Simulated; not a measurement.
PBE against r2SCAN for [TiH3]+, multiplicity 1. Each level is taken at its own relaxed geometries (where no basis is named, def2-TZVP; DFT functionals carry a dispersion term only where D3 is named).

The structure compared is the lowest at r2SCAN among those that both levels reach and that pass the checks made (modes over 15 cm⁻¹, clear bonding, no singlet with degenerate open orbitals and, where defined, T1 under 0.022 for singlets or 0.03 for open shells and <S²> within 0.1 of the pure value). Its geometry at r2SCAN:

```xyz
4

Ti     0.0000     0.0000    -0.3117
H      1.5383     0.0000     0.2997
H     -0.7692     1.3322     0.2997
H     -0.7692    -1.3322     0.2997
```
Charge +1, spin multiplicity 1.

```json
[
 {"quantity": "D3h saddle (trigonal planar; mode on H atoms) above the C3v minimum (kcal/mol)", "HF": "-", "PBE": "4.9", "r2SCAN": "4.9", "PBE − r2SCAN": "0.0"},
 {"quantity": "mean Ti–H bond (Å)", "HF": "1.631", "PBE": "1.666", "r2SCAN": "1.655", "PBE − r2SCAN": "+0.011"},
 {"quantity": "highest mode (cm⁻¹)", "HF": "2049", "PBE": "1789", "r2SCAN": "1846", "PBE − r2SCAN": "-57"},
 {"quantity": "harmonic zero-point energy (kcal/mol)", "HF": "10.41", "PBE": "9.40", "r2SCAN": "9.76", "PBE − r2SCAN": "-0.35"}
]
```

A dash: that level gave no like point that passes the checks.

Energy differences are electronic, without zero-point terms. The ab initio and DFT runs are restricted. Only some starts were tried; other isomers or loose complexes may lie lower. Modes are matched by rank, not by symmetry. CCSD(T) was run as well, but none of its ends passes the checks.

r2SCAN is itself an approximate functional, so these are differences between two approximations. Differences are taken before rounding.
Like structures have the same bonds, angles within 12° and torsions within 30°; open shells and d-metal species must also agree within 0.045 Å and 12 % in the top mode, and such a diatomic may not be both longer by over 0.015 Å and stiffer by over 3 % at one level, to screen out the grossest mismatches of electronic state.
Bonds are judged by distance (1.2 times the sum of covalent radii, 1.32 for bridging hydrogen, 1.5 where pieces are held stiffly; atoms across a flat four-ring of two O, N, S or halogen bridges, and doubly bridged s-block atoms, are not joined).
